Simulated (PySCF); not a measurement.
Ligands exchanged one at a time, In F-N(CH3)2. Gas-phase values, no solvent. One relaxed conformer stands for each flexible species; it need not be the lowest. Strings in code marks are SMILES.

All values below come from CAM-B3LYP-D3(BJ)/def2-TZVP // CAM-B3LYP-D3(BJ)/def2-SVP (PySCF 2.14.0). All candidates: neutral, multiplicity 1. Delta-SCF ions had no search for a lower state. Excitations are Tamm–Dancoff values on a coarser integration grid. The basis has no diffuse functions, so Rydberg states are missing or too high.

| Item | Result |
|---|---|
| brightest of the four lowest singlets (TDA) | 5.26 eV |
| vertical ionisation energy (Delta-SCF) | 8.77 eV |
| LUMO | -1.30 eV |

Say which member has these values.
A) `C[N](C)[In]([F])[N](C)C` (C–N–In–F torsion 180°, F–In–N–C torsion 180°)
B) `[F][In]([F])[F]`
C) `C[N](C)[In]([F])[F]` (C–N–In–F torsion 180°)

C, `C[N](C)[In]([F])[F]` (C–N–In–F torsion 180°). The others give `[F][In]([F])[F]`: 6.31 eV, 14.02 eV, -2.59 eV; `C[N](C)[In]([F])[N](C)C` (C–N–In–F torsion 180°, F–In–N–C torsion 180°): 5.00 eV, 7.87 eV, -0.25 eV
